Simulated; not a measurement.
Values are calculated unless marked as measured or tabulated.
Ba25+, 31 electrons, occupied as [Ar] 3d10 4s1 4p1 4f1 (not the ground configuration).

Level of theory: scalar-relativistic Kohn-Sham, PBE, spin-polarised, spherical densities, point nucleus; open shells are filled with parallel spins first (spin-orbit coupling, left out, can overturn this in heavy ions) (a radial shooting solver on a logarithmic mesh with Libxc functionals).

Energy parts (eV):
part                      energy
total                 -213015.58
kinetic                225287.50
electron-nucleus      -489951.37
Hartree                 56274.48
exchange-correlation    -4626.19

Orbitals (lengths in bohr, moments of r in powers of bohr; r(max) is where P^2 peaks; r(90%) holds 90 % of the orbital's charge):
| orbital | occ. | eigenvalue (eV) | r(max) | r(90%) | <1/r> | <r^4> |
|---|---|---|---|---|---|---|
| 1s up | 1 | -38073.62 | 0.01642 | 0.0461 | 60.71 | 2.072e-06 |
| 1s down | 1 | -38072.44 | 0.01642 | 0.0461 | 60.71 | 2.072e-06 |
| 2s up | 1 | -6681.002 | 0.09278 | 0.169 | 13.99 | 0.0003434 |
| 2s down | 1 | -6680.262 | 0.09279 | 0.169 | 13.99 | 0.0003434 |
| 2p up | 3 | -6076.312 | 0.07453 | 0.156 | 13.30 | 0.0002494 |
| 2p down | 3 | -6075.376 | 0.07454 | 0.156 | 13.30 | 0.0002494 |
| 3s up | 1 | -1986.931 | 0.2643 | 0.422 | 5.119 | 0.01348 |
| 3s down | 1 | -1984.396 | 0.2642 | 0.421 | 5.125 | 0.01338 |
| 3p up | 3 | -1792.530 | 0.2580 | 0.426 | 4.867 | 0.01383 |
| 3p down | 3 | -1789.905 | 0.2580 | 0.425 | 4.873 | 0.01371 |
| 3d up | 5 | -1515.244 | 0.2117 | 0.405 | 4.629 | 0.01112 |
| 3d down | 5 | -1512.995 | 0.2116 | 0.404 | 4.635 | 0.01098 |
| 4s up | 1 | -891.4826 | 0.5846 | 0.847 | 2.392 | 0.2257 |
| 4s down | 0 | -879.9645 | 0.5832 | 0.846 | 2.398 | 0.2244 |
| 4p up | 1 | -820.1383 | 0.5991 | 0.876 | 2.276 | 0.2561 |
| 4p down | 0 | -808.5717 | 0.5975 | 0.875 | 2.281 | 0.2548 |
| 4d up | 0 | -718.2537 | 0.6018 | 0.906 | 2.127 | 0.2869 |
| 4d down | 0 | -706.9001 | 0.5997 | 0.905 | 2.133 | 0.2851 |
| 4f up | 1 | -613.2087 | 0.5317 | 0.894 | 1.896 | 0.2623 |
| 4f down | 0 | -602.7381 | 0.5260 | 0.890 | 1.910 | 0.2580 |
| 5s up | 0 | -505.8552 | 1.060 | 1.43 | 1.391 | 1.885 |
| 5p up | 0 | -473.2624 | 1.098 | 1.48 | 1.335 | 2.168 |
| 5f up | 0 | -380.9359 | 1.149 | 1.59 | 1.170 | 2.781 |

The highest occupied level is 4f up at -613.21 eV. The configuration is held as typed, so some empty levels lie below it. The density falls to 0.001 e/bohr^3 at r = 1.42 bohr. Summed over all electrons, <r^2> = 2.885 bohr^2, which gives a Langevin (diamagnetic) susceptibility term of -2.28 x 10^-6 cm^3/mol.

The calculation behind this took 0.18 s on one thread (processor not recorded).
